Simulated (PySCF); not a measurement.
This PySCF input asks for the NMR shieldings of SMILES CB(C)C/C=C(/C)CBr, C$_{7}$H$_{14}$BBr; the geometry comes from GFN2-xTB.

```python
import basis_set_exchange as bse
import numpy as np
from pyscf import gto, dft
from pyscf.prop import nmr

atoms = """
C    -2.429796   -1.548709   -0.077406
B    -1.737020   -0.140743   -0.202849
C    -2.163274    1.034724    0.757587
C    -0.553358    0.071336   -1.249000
C     0.661909   -0.590678   -0.671452
C     1.650058   -0.005157    0.003208
C     2.848953   -0.762470    0.493532
C     1.689612    1.457167    0.275899
Br    2.682106    2.420486   -1.152457
H    -3.469805   -1.472326   -0.396313
H    -1.968212   -2.333564   -0.671453
H    -2.466242   -1.888190    0.956994
H    -1.455984    1.080848    1.587999
H    -3.148241    0.901473    1.198884
H    -2.139119    2.012889    0.280316
H    -0.778374   -0.424776   -2.195106
H    -0.350026    1.118305   -1.470698
H     0.703644   -1.663356   -0.805369
H     3.757816   -0.345729    0.057243
H     2.933944   -0.683982    1.578184
H     2.785423   -1.813182    0.224705
H     0.705978    1.917242    0.297817
H     2.235253    1.685378    1.189815
"""
names = dict.fromkeys(["C", "B", "Br", "H"], "pcSseg-1")
basis = {el: gto.basis.parse(bse.get_basis(n, elements=[el], fmt="nwchem")) for el, n in names.items()}
mol = gto.M(atom=atoms, basis=basis, charge=0, verbose=0)
mf = dft.RKS(mol, xc="PBE0")
mf.grids.level = 2
mf.grids.alignment = dft.numint.BLKSIZE   # the property module wants whole blocks of grid points
mf.conv_tol = 1e-9
mf.kernel()

calc = nmr.RKS(mf)   # GIAO
C = mf.mo_coeff
Co = C[:, mf.mo_occ > 0]
resp = mf.gen_response(singlet=True, hermi=2)
def vind(x):   # induced exchange potential for any number of trial vectors
    d = np.einsum("pi,xij,qj->xpq", C, 2 * x.reshape(-1, C.shape[1], Co.shape[1]), Co, optimize=True)
    return np.einsum("xpq,pi,qj->xij", resp(d - d.transpose(0, 2, 1)), C, Co, optimize=True).ravel()
mo1, _ = nmr.rhf.solve_mo1(calc, with_cphf=vind)
sigma = calc.kernel(mo1)
for i, s in enumerate(sigma):   # ppm
    w = np.linalg.eigvalsh((s + s.T) / 2)
    print("%2d %-2s iso %8.1f  s11 %8.1f  s22 %8.1f  s33 %8.1f" % (i, mol.atom_pure_symbol(i), w.mean(), *w))
```

Question: What does it print?

Answer: 
```
 0 C  iso    171.9  s11    152.7  s22    176.5  s33    186.5
 1 B  iso     16.9  s11    -43.6  s22    -24.9  s33    119.1
 2 C  iso    173.5  s11    159.7  s22    171.8  s33    188.8
 3 C  iso    149.2  s11    121.1  s22    158.9  s33    167.7
 4 C  iso     52.7  s11    -48.3  s22     65.9  s33    140.6
 5 C  iso     44.9  s11    -68.6  s22     48.1  s33    155.3
 6 C  iso    161.2  s11    139.5  s22    156.4  s33    187.8
 7 C  iso    142.0  s11    112.9  s22    147.1  s33    166.0
 8 Br iso   2211.9  s11   1483.0  s22   2097.5  s33   3055.2
 9 H  iso     31.0  s11     26.9  s22     29.0  s33     36.9
10 H  iso     30.7  s11     26.6  s22     30.5  s33     34.9
11 H  iso     30.8  s11     27.9  s22     28.9  s33     35.5
12 H  iso     31.0  s11     26.8  s22     31.1  s33     35.2
13 H  iso     30.7  s11     26.3  s22     29.5  s33     36.3
14 H  iso     30.8  s11     26.1  s22     30.9  s33     35.3
15 H  iso     29.4  s11     26.1  s22     27.8  s33     34.2
16 H  iso     28.9  s11     25.7  s22     29.7  s33     31.4
17 H  iso     25.9  s11     22.7  s22     25.0  s33     30.0
18 H  iso     29.3  s11     24.2  s22     29.9  s33     33.6
19 H  iso     30.0  s11     26.3  s22     27.6  s33     36.1
20 H  iso     30.1  s11     25.7  s22     28.9  s33     35.5
21 H  iso     27.3  s11     21.5  s22     25.2  s33     35.1
22 H  iso     28.1  s11     22.9  s22     26.6  s33     34.8
```

These numbers come from an equivalent density-fitted implementation of the same equations, which agrees with the script to about 0.01 ppm for H and up to a few tenths of a ppm for heavy atoms, so last digits may differ.

Relativistic effects, spin–orbit coupling among them, are left out; they matter for Br and for the light atoms bonded to it.

Size and cost of the density-fitted run: 247 basis functions, 65 s wall time on 1 thread of an Arm Neoverse V2, shared host; peak memory 1.2 GiB.
